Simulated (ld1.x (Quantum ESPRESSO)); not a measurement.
# Plane-wave convergence, TM semilocal potential for Po

* Element: polonium (Po)
* Generator: ld1.x (Quantum ESPRESSO) 7.5
* Type: norm-conserving Troullier–Martins (semilocal form)
* Functional: PBEsol
* Relativity: scalar-relativistic
* Frozen core: [Xe] 4f14 5d10
* Valence charge: 6
* Reference configuration: 6s2 6p3 (charge +1)
* Partial waves: 6s (bound): rc 1.35 bohr; 6p (bound): rc 1.85 bohr; 6d channel at -0.1 Ry: rc 1.55 bohr
* Local potential: the d channel
* Core correction: Bessel-smoothed model core inside 1.20 bohr

The pseudo-atom Hamiltonian at the reference potential is diagonalised in spherical Bessel functions j_l(qr) that vanish at 20 bohr, with q² up to the cutoff. All-electron valence levels (Ry): 6s -1.8422, 6p -0.9567.

Problem. How do the lowest levels (Ry) of each channel move with the cutoff, and are there ghosts?

Solution.

| cutoff (Ry) | s #1 | p #1 | d #1 | d #2 | Σ f·Δε (mRy) |
| --- | --- | --- | --- | --- | --- |
| 8 | -1.6043 | -0.9309 | -0.1920 | -0.0573 | 553.1 |
| 21 | -1.6877 | -0.9441 | -0.2223 | -0.0690 | 346.7 |
| 45 | -1.8225 | -0.9558 | -0.2361 | -0.0734 | 41.9 |
| 80 | -1.8268 | -0.9566 | -0.2429 | -0.0754 | 31.0 |
| 140 | -1.8397 | -0.9567 | -0.2466 | -0.0765 | 4.8 |
| 260 | -1.8419 | -0.9567 | -0.2498 | -0.0774 | 0.4 |
| 400 | -1.8421 | -0.9567 | -0.2510 | -0.0777 | 0.0 |

Result: no extra level below or beside the all-electron valence levels (s, p, d tested); the semilocal form is local in each channel, so this says nothing of the separable form that plane-wave codes build from it; 10 mRy is reached at 120 Ry and 1 mRy at 200 Ry.

The calculation behind this took 4.5 s of wall time on one thread (processor not recorded).
